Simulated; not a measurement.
Calculated with an electronic-structure code (gas phase, PBE0-D4/def2-TZVP geometries, no zero-point term in ΔE). CCSD(T)/CBS adds triple-zeta CCSD(T) − MP2 to the extrapolated MP2 energy (def2 sets, frozen cores). DFT in def2-TZVPP. B3LYP here is the variant with VWN-RPA as its local correlation; programs differ in this. Elements past krypton have def2 core potentials. For Sn outer-core shells are correlated without core-valence functions, which leaves a few kJ/mol of doubt a bond. Each species was taken in one conformer, which may not be the lowest.

`C=CC(=O)OCCCC` + `[SH][SnH3]` → `CC[S][SnH3]` + `C=CC(=O)OCC`  (substitution at a C–C bond)

(1) Is it downhill or uphill in electronic energy at CCSD(T)/CBS, and by how much? (Estimate.)

(2) What do these levels give: r2SCAN-D4, PBE0-D4, ωB97M-V, B2PLYP, PBE, B3LYP, SCS-MP2/def2-TZVPP, CCSD/def2-TZVPP, CCSD(T)/def2-TZVPP, MP2/def2-QZVPP, HF/CBS(def2), CCSD/CBS(def2)? (Estimate.)

Largest T1 diagnostic among the species: 0.014.

Results:

(1) Computed: Uphill: ΔE = +9.0 kJ/mol.

(2) The program gave: r2SCAN-D4 8.8, PBE0-D4 8.9, ωB97M-V 12.1, B2PLYP 9.3, PBE 5.7, B3LYP 8.8, SCS-MP2/def2-TZVPP 10.9, CCSD/def2-TZVPP 15.4, CCSD(T)/def2-TZVPP 13.5, MP2/def2-QZVPP 7.4, HF/CBS(def2) 15.1, CCSD/CBS(def2) 10.9 kJ/mol.

From PBE to PBE0 (25 % exact exchange), in def2-TZVPP and without D4, ΔE moves by +3.5 kJ/mol.

Wall times of runs on species here (6 to 21 atoms): PBE0-D4/def2-TZVPP single point (4 runs), 1 to 4.8 s each on 2 to 5 threads, plus one NVIDIA H100 GPU for 2 of the runs; PBE0-D4/def2-TZVP vibrational analysis, 25 s on 2 threads. They ran on AMD EPYC 7R13 or Arm Neoverse V1 (where recorded). Some hosts and some GPUs were shared, so the times are rough. The program was a development build.
